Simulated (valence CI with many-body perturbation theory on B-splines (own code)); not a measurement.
# Og111+: calculated level list

Level of theory: relativistic CI+MBPT: five valence electrons over a frozen Dirac-Fock core [He], radial functions for each j: 9 s, 9 p, 8 d, 6 f, 3 g, 1 h, with the one-electron correlation potential Σ1 (screened to all orders), the two-electron term Σ2, the three-electron term Σ3, Breit, model QED; selected single and double excitations, second order for the rest (own B-spline code, finite nucleus).

The last digits are not significant, and no measured levels were compared; by estimate large intervals hold to a few tenths of a per cent, small ones and those within an open d or f shell to about a per cent. Among the levels kept, up to 590 cm⁻¹ of a level comes from second order outside the variational space, and about a tenth of that is noise between levels of different J, which matters for small intervals. The start configuration was taken from a lighter ion of the sequence.

Levels 1 to 43 of 43, with energies above the lowest level, (2s^2 2p1/2^2 2p3/2) J=3/2. "Leading %" is the weight of the configuration and term that name the level; weights of strongly mixed levels are sums over their largest components and can fall short. In the jj column 3d3/2^4 stands for four electrons in 3d with j = 3/2.

| No. | Configuration | Term | J | E (eV) | Leading % | Leading jj | Second component |
| --- | --- | --- | --- | --- | --- | --- | --- |
| 1 | 2s²2p³ | ²P° | 3/2 | 0 | 50 | 2s^2 2p1/2^2 2p3/2 (100 %) | 28 % 2s²2p³ ²D° |
| 2 | 2s²2p³ | ⁴S° | 3/2 | 15145 | 56 | 2s^2 2p1/2 2p3/2^2 (100 %) | 44 % 2s²2p³ ²D° |
| 3 | 2s²2p³ | ²D° | 5/2 | 15151 | 100 | 2s^2 2p1/2 2p3/2^2 (100 %) |  |
| 4 | 2s²2p³ | ²P° | 1/2 | 15280 | 100 | 2s^2 2p1/2 2p3/2^2 (100 %) |  |
| 5 | 2s2p⁴ | ⁴P | 5/2 | 15659 | 67 | 2s 2p1/2^2 2p3/2^2 (100 %) | 33 % 2s2p⁴ ²D |
| 6 | 2s2p⁴ | ²S | 1/2 | 15883 | 66 | 2s 2p1/2^2 2p3/2^2 (100 %) | 23 % 2s2p⁴ ⁴P |
| 7 | 2s2p⁴ | ²P | 3/2 | 15888 | 55 | 2s 2p1/2^2 2p3/2^2 (100 %) | 34 % 2s2p⁴ ²D |
| 8 | 2s²2p²3s | ⁴P | 1/2 | 20481 | 45 | 2s^2 2p1/2^2 3s (100 %) | 33 % 2s²2p²3s ²S |
| 9 | 2s²2p²3p | ²P° | 1/2 | 20643 | 48 | 2s^2 2p1/2^2 3p1/2 (100 %) | 37 % 2s²2p²3p ⁴D° |
| 10 | 2s²2p²3p | ²P° | 3/2 | 25105 | 37 | 2s^2 2p1/2^2 3p3/2 (100 %) | 19 % 2s²2p²3p ⁴D° |
| 11 | 2s²2p²3d | ²D | 3/2 | 25257 | 44 | 2s^2 2p1/2^2 3d3/2 (100 %) | 31 % 2s²2p²3d ⁴F |
| 12 | 2s²2p²3d | ²D | 5/2 | 26081 | 38 | 2s^2 2p1/2^2 3d5/2 (100 %) | 17 % 2s²2p²3d ⁴D |
| 13 | 2s²2p³ | ²P° | 3/2 | 30551 | 50 | 2s^2 2p3/2^3 (99 %) | 28 % 2s²2p³ ²D° |
| 14 | 2s2p⁴ | ⁴P | 3/2 | 30923 | 88 | 2s 2p1/2 2p3/2^3 (100 %) | 7 % 2s2p⁴ ²D |
| 15 | 2s2p⁴ | ²D | 5/2 | 30950 | 67 | 2s 2p1/2 2p3/2^3 (100 %) | 33 % 2s2p⁴ ⁴P |
| 16 | 2s2p⁴ | ²D | 3/2 | 31121 | 59 | 2s 2p1/2 2p3/2^3 (100 %) | 40 % 2s2p⁴ ²P |
| 17 | 2s2p⁴ | ²P | 1/2 | 31127 | 66 | 2s 2p1/2 2p3/2^3 (100 %) | 34 % 2s2p⁴ ⁴P |
| 18 | 2p⁵ | ²P° | 3/2 | 31716 | 99 | 2p1/2^2 2p3/2^3 (99 %) |  |
| 19 | 2s²2p²4s | ⁴P | 1/2 | 32195 | 45 | 2s^2 2p1/2^2 4s (100 %) | 33 % 2s²2p²4s ²S |
| 20 | 2s²2p²4p | ²P° | 1/2 | 32253 | 48 | 2s^2 2p1/2^2 4p1/2 (100 %) | 37 % 2s²2p²4p ⁴D° |
| 21 | 2s²2p²4p | ²P° | 3/2 | 34081 | 37 | 2s^2 2p1/2^2 4p3/2 (100 %) | 19 % 2s²2p²4p ⁴D° |
| 22 | 2s²2p²4d | ²D | 3/2 | 34141 | 44 | 2s^2 2p1/2^2 4d3/2 (100 %) | 31 % 2s²2p²4d ⁴F |
| 23 | 2s²2p²4d | ²D | 5/2 | 34495 | 38 | 2s^2 2p1/2^2 4d5/2 (100 %) | 17 % 2s²2p²4d ⁴D |
| 24 | 2s²2p²4f | ²F° | 5/2 | 34514 | 43 | 2s^2 2p1/2^2 4f5/2 (100 %) | 29 % 2s²2p²4f ⁴G° |
| 25 | 2s²2p²4f | ²F° | 7/2 | 34671 | 39 | 2s^2 2p1/2^2 4f7/2 (100 %) | 17 % 2s²2p²4f ²G° |
| 26 | 2s²2p²3s | ⁴P | 3/2 | 35692 | 88 | 2s^2 2p1/2 2p3/2 3s (100 %) | 9 % 2s²2p²3s ²P |
| 27 | 2s²2p²3s | ²D | 5/2 | 35696 | 66 | 2s^2 2p1/2 2p3/2 3s (100 %) | 34 % 2s²2p²3s ⁴P |
| 28 | 2s²2p²3s | ²P | 1/2 | 35711 | 67 | 2s^2 2p1/2 2p3/2 3s (100 %) | 33 % 2s²2p²3s ⁴P |
| 29 | 2s²2p²3s | ²D | 3/2 | 35716 | 64 | 2s^2 2p1/2 2p3/2 3s (100 %) | 36 % 2s²2p²3s ²P |
| 30 | 2s²2p²3p | ⁴D° | 3/2 | 35836 | 51 | 2s^2 2p1/2 2p3/2 3p1/2 (100 %) | 24 % 2s²2p²3p ²D° |
| 31 | 2s²2p²3p | ⁴P° | 1/2 | 35836 | 50 | 2s^2 2p1/2 2p3/2 3p1/2 (100 %) | 28 % 2s²2p²3p ⁴D° |
| 32 | 2s²2p²3p | ²F° | 5/2 | 35836 | 51 | 2s^2 2p1/2 2p3/2 3p1/2 (100 %) | 30 % 2s²2p²3p ²D° |
| 33 | 2s²2p²3p | ²P° | 3/2 | 35982 | 42 | 2s^2 2p1/2 2p3/2 3p1/2 (96 %) | 21 % 2s²2p²3p ²D° |
| 34 | 2s2p³3s | ⁴P° | 5/2 | 36137 | 50 | 2s 2p1/2^2 2p3/2 3s (100 %) | 23 % 2s2p³3s ⁶S° |
| 35 | 2s2p³3s | ²P° | 3/2 | 36211 | 34 | 2s 2p1/2^2 2p3/2 3s (98 %) | 20 % 2s2p³3s ⁴S° |
| 36 | 2s2p³3p | ²D | 5/2 | 36306 | 28 | 2s 2p1/2^2 2p3/2 3p1/2 (100 %) | 19 % 2s2p³3p ⁴D |
| 37 | 2s2p³3p | ⁴P | 3/2 | 36319 | 30 | 2s 2p1/2^2 2p3/2 3p1/2 (100 %) | 18 % 2s2p³3p ⁶P |
| 38 | 2s2p³3s | ²P° | 1/2 | 36341 | 44 | 2s 2p1/2^2 2p3/2 3s (100 %) | 28 % 2s2p³3s ⁴D° |
| 39 | 2s2p³3s | ²P° | 3/2 | 36377 | 42 | 2s 2p1/2^2 2p3/2 3s (98 %) | 20 % 2s2p³3s ⁴S° |
| 40 | 2s2p³3p | ²P | 1/2 | 36494 | 37 | 2s 2p1/2^2 2p3/2 3p1/2 (100 %) | 19 % 2s2p³3p ⁴P |
| 41 | 2s2p³3p | ²D | 3/2 | 36495 | 37 | 2s 2p1/2^2 2p3/2 3p1/2 (100 %) | 20 % 2s2p³3p ⁴F |
| 42 | 2s²2p²5s | ⁴P | 1/2 | 37292 | 45 | 2s^2 2p1/2^2 5s (100 %) | 33 % 2s²2p²5s ²S |
| 43 | 2s²2p²5p | ²P° | 1/2 | 37320 | 48 | 2s^2 2p1/2^2 5p1/2 (100 %) | 37 % 2s²2p²5p ⁴D° |

The ionisation energy to 2s²2p² ³P0 of the next ion comes out as 45453 eV. All 43 levels together are meant to be complete up to 38218 eV.

The calculation behind this took 2 min on one thread of Arm Neoverse V2. The host was shared, so the time is rough.
